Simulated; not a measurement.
Species: Ds I. Configuration: [Rn] 5f14 6d10 (a chosen configuration; the ground configuration is not known). All-electron calculation, Dirac Kohn-Sham, BLYP, spin-unpolarised, spherical densities, finite nucleus; Fermi nuclear charge, rms radius 6.05 fm (estimated from 0.836 A^(1/3) + 0.57 fm). Program: a radial shooting solver on a logarithmic mesh with Libxc functionals.

Unscreened Slater integrals over Kohn-Sham orbitals (cm^-1). Large and small components are both included. Empty in this configuration: 7s1/2.

integral          value
F0(6d5/2,6d5/2)   95752
F2(6d5/2,6d5/2)   48683
F4(6d5/2,6d5/2)   31832
F0(6d5/2,6d3/2)  100710
F2(6d5/2,6d3/2)   51320
G2(6d5/2,6d3/2)   50991
G4(6d5/2,6d3/2)   33508
F0(6d5/2,6p3/2)  114590
F2(6d5/2,6p3/2)   53482
G1(6d5/2,6p3/2)   59709
G3(6d5/2,6p3/2)   37152
F0(6d5/2,5f7/2)  124370
F2(6d5/2,5f7/2)   33191
F4(6d5/2,5f7/2)   15885
G1(6d5/2,5f7/2)   11040
G3(6d5/2,5f7/2)  9745.9
G5(6d5/2,5f7/2)  7802.9
F0(6d5/2,7s1/2)   81074
G2(6d5/2,7s1/2)   31568
F0(6d3/2,6d3/2)  106470
F2(6d3/2,6d3/2)   54991
F0(6d3/2,6p3/2)  123210
F2(6d3/2,6p3/2)   60754
G1(6d3/2,6p3/2)   71982
G3(6d3/2,6p3/2)   44768
F0(6d3/2,5f7/2)  135770
F2(6d3/2,5f7/2)   39896
G3(6d3/2,5f7/2)   12892
G5(6d3/2,5f7/2)   10224
F0(6d3/2,7s1/2)   83766
G2(6d3/2,7s1/2)   28343
F0(6p3/2,6p3/2)  151670
F2(6p3/2,6p3/2)   82865
F0(6p3/2,5f7/2)  179530
F2(6p3/2,5f7/2)   70273
G2(6p3/2,5f7/2)   32795
G4(6p3/2,5f7/2)   26207
F0(6p3/2,7s1/2)   90057
G1(6p3/2,7s1/2)   12088
F0(5f7/2,5f7/2)  259450
F2(5f7/2,5f7/2)  131810
F4(5f7/2,5f7/2)   87696
F6(5f7/2,5f7/2)   65099
F0(5f7/2,7s1/2)   94472
G3(5f7/2,7s1/2)  3567.0
F0(7s1/2,7s1/2)   73192

The calculation behind this took 0.18 s (wall time) on one thread (processor not recorded).
